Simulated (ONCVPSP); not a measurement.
## Reading a pseudo-wave (At (Z = 85))

Columns: radius, all-electron u(r) and pseudo u(r) of the 5p shell (level -116.91 eV) of astatine in the configuration [Kr] 4d10 4f14 5s2 5p6 5d10 6s2 6p5; LDA (Perdew-Wang 92), scalar-relativistic, ONCV scheme, ONCVPSP 4.0.1.

| r (bohr) | all-electron | pseudo |
| --- | --- | --- |
| 0.082 | 0.2247 | 0.0263 |
| 0.165 | 0.2544 | 0.1051 |
| 0.248 | -0.5173 | 0.2313 |
| 0.330 | -0.6842 | 0.3936 |
| 0.413 | -0.3033 | 0.5813 |
| 0.495 | 0.2426 | 0.7713 |
| 0.578 | 0.7267 | 0.9466 |
| 0.660 | 1.0503 | 1.0833 |
| 0.742 | 1.2184 | 1.1690 |
| 0.825 | 1.2621 | 1.1973 |
| 0.908 | 1.2188 | 1.1693 |
| 0.990 | 1.1241 | 1.0960 |
| 1.072 | 1.0039 | 0.9918 |
| 1.155 | 0.8738 | 0.8703 |
| 1.238 | 0.7467 | 0.7461 |
| 1.320 | 0.6305 | 0.6303 |
| 1.402 | 0.5266 | 0.5264 |
| 1.485 | 0.4349 | 0.4348 |
| 1.568 | 0.3566 | 0.3565 |
| 1.650 | 0.2913 | 0.2912 |
| 1.733 | 0.2363 | 0.2362 |
| 1.815 | 0.1914 | 0.1913 |
| 1.898 | 0.1541 | 0.1540 |
| 1.980 | 0.1240 | 0.1240 |
| 2.062 | 0.0995 | 0.0995 |
| 2.145 | 0.0795 | 0.0795 |

Problem. How many radial nodes do the two functions have?

Solution. The all-electron 5p function has n − l − 1 = 3 (the table is too coarse to show those close to the nucleus); the pseudo-wave has 0, since the states of the same l below it are removed with the core.

Problem. At about which radius was the pseudo-wave matched?

Solution. 1.35 bohr, where the columns begin to agree (steps of 0.08 bohr).

Problem. Is the pseudo-wave norm-conserving?

Solution. Yes: the ONCV scheme keeps the norm inside the radius equal to the all-electron one, which fixes the energy derivative of the logarithmic derivative at the level.

The ONCVPSP run behind this took 4.3 s on one thread (processor not recorded).
